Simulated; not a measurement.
Computed with an electronic-structure code on PBE0-D4/def2-TZVP structures; ΔE is electronic, products minus reactants. CCSD(T)/CBS is the MP2 limit (def2-TZVPP, def2-QZVPP) plus CCSD(T) − MP2 in def2-TZVPP, frozen cores. DFT in def2-TZVPP. One conformer a species, not always the lowest.

`F[SiH]([SiH3])[CH2][AlH2]` + `C=C=C(O)Cl` → `C=C=C(Cl)O[SiH3]` + `F[SiH2][CH2][AlH2]`  (cleavage of the Si–Si bond)

```
             level  ΔE (kJ/mol)
            r2SCAN        -73.1
              PBE0        -63.6
     HF/def2-TZVPP       -125.8
SCS-MP2/def2-QZVPP       -103.9
```

(1) What does CCSD(T)/CBS give? (Estimate.)

Largest T1 diagnostic among the species: 0.012.

Answers

(1) The program gave: -86.0 kJ/mol. The listed levels differ from it by 12.9, 22.4, -39.8, -17.9 kJ/mol.

From PBE to PBE0 (25 % exact exchange), in def2-TZVPP and without D4, ΔE moves by −9.1 kJ/mol. The D4 term adds +5.1 kJ/mol with B3LYP and +2.7 kJ/mol with PBE0; it sums over pairs of atoms, weighted by their polarisabilities, and B3LYP, whose exchange is more repulsive, gets the larger term.

B3LYP here is the variant with VWN-RPA as its local correlation; programs differ in this.

CCSD(T)/CBS has its own doubt, a few kJ/mol and more with outer-core shells, so smaller differences from it don't rank the levels.

Wall-clock times of runs on species here (8 to 13 atoms): PBE0-D4/def2-TZVPP single point (4 runs), 3.3 to 6 s each; PBE0-D4/def2-TZVP vibrational analysis (3 runs), 2.3 to 3 min each. They ran on 2 to 4 threads of Arm Neoverse V1 or Arm Neoverse V2 (where recorded). Some hosts were shared, so the times are rough. The program was a development build.
